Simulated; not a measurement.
Program: an electronic-structure code. Geometries: PBE0-D4/def2-TZVP. ΔE: electronic, gas phase. CBS: MP2 limit from def2 TZ/QZ plus the TZ coupled-cluster correction, frozen cores. This one scheme is used for every species. Functionals use def2-TZVPP. def2 core potentials past Kr. For Zr outer-core shells are correlated without core-valence functions, which leaves a few kJ/mol of doubt a bond. Each species was taken in one conformer, which may not be the lowest.

Reaction (formal exchange of groups at a Zr–N bond): `C[O][Zr]([Cl])([Cl])[NH]C(C)(C)C` + acetylene → `C#[C][Zr]([Cl])([Cl])[O]C` + tert-butylamine

```csv
species,r2SCAN0-D4 energy (Eh)
`C[O][Zr]([Cl])([Cl])[NH]C(C)(C)C`,-1295.93204
`C#C`,-77.29678
`C#[C][Zr]([Cl])([Cl])[O]C`,-1159.47054
`CC(C)(C)N`,-213.74099
```

(1) Work out ΔE.

Largest T1 diagnostic among the species: 0.016.

Answers

(1) ΔE = (-1159.47054) + (-213.74099) − (-1295.93204) − (-77.29678) = 0.01729 Eh = +45.4 kJ/mol. CCSD(T)/CBS gives +50.8 kJ/mol.

Leaving LDA and LC-ωPBE aside and taking each functional with its dispersion term where it has one, the values, not all of them listed here, spread over 12.8 kJ/mol, from B97M-V to CAM-B3LYP-D4. LDA lies +16.4 kJ/mol from PBE without D4. From BLYP to BHLYP (50 % exact exchange), in def2-TZVPP and without D4, ΔE moves by +3.8 kJ/mol. At CCSD(T), def2-SVP lies +10.7 kJ/mol from the extrapolated value and def2-TZVPP −1.3 kJ/mol.

Wall times of runs on species here (4 to 23 atoms): CAM-B3LYP-D4/def2-TZVPP single point (4 runs), 0.4 to 18 s each on 2 to 4 threads, plus one NVIDIA H100 GPU for one of the runs; PBE0-D4/def2-TZVP vibrational analysis (3 runs), 6 s to 5.1 min each on 2 to 4 threads, plus one NVIDIA H100 GPU for one of the runs. The processor was AMD EPYC 7R13 (where recorded). Some hosts and some GPUs were shared with other jobs. The program was a development build.
